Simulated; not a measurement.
`[SiH3][O][In]([SH])[O][SiH3]` + `[SiH3]C[SeH]` → `[SiH3]C[Se][SiH3]` + `[OH][In]([SH])[O][SiH3]`  (ligand exchange at the Si–O bond)

Program: an electronic-structure code. Geometries: PBE0-D4/def2-TZVP. ΔE: electronic, gas phase. CCSD(T)/CBS adds triple-zeta CCSD(T) − MP2 to the extrapolated MP2 energy (def2 sets, frozen cores). DFT in def2-TZVPP. B3LYP here is the variant with VWN-RPA as its local correlation; programs differ in this. Elements past krypton have def2 core potentials. For In, Se outer-core shells are correlated without core-valence functions, which leaves a few kJ/mol of doubt a bond. Scalar relativity is left out up to krypton. Each species was taken in one conformer, which may not be the lowest.

```tsv
level	ΔE (kcal/mol)
PBE0	7.6
B3LYP	10.7
```

Problem. What does CCSD(T)/CBS give? (An estimate is asked.)

Solution. Computed: +10.1 kcal/mol. The listed levels differ from it by -2.5, 0.6 kcal/mol.

Largest T1 diagnostic among the species: 0.016.

In def2-TZVPP, CCSD(T) changes the Hartree–Fock value by −5.0 kcal/mol (the triples alone add −0.9 kcal/mol) and MP2 changes it by −5.8 kcal/mol. From PBE to PBE0 (25 % exact exchange), in def2-TZVPP and without D4, ΔE moves by +1.8 kcal/mol.

CCSD(T)/CBS has its own doubt, a few kJ/mol and more with outer-core shells, so smaller differences from it don't rank the levels.

Wall-clock times of runs on species here (9 to 13 atoms): PBE0-D4/def2-TZVPP single point (4 runs), 2.9 to 9.5 s each on 2 to 4 threads, plus one NVIDIA H100 GPU for one of the runs; PBE0-D4/def2-TZVP vibrational analysis (2 runs), 2.3 to 2.4 min each on 2 to 4 threads. They ran on various AMD EPYC, Arm Neoverse and Intel Xeon processors. The hosts and some GPUs were shared with other jobs. The program was a development build.
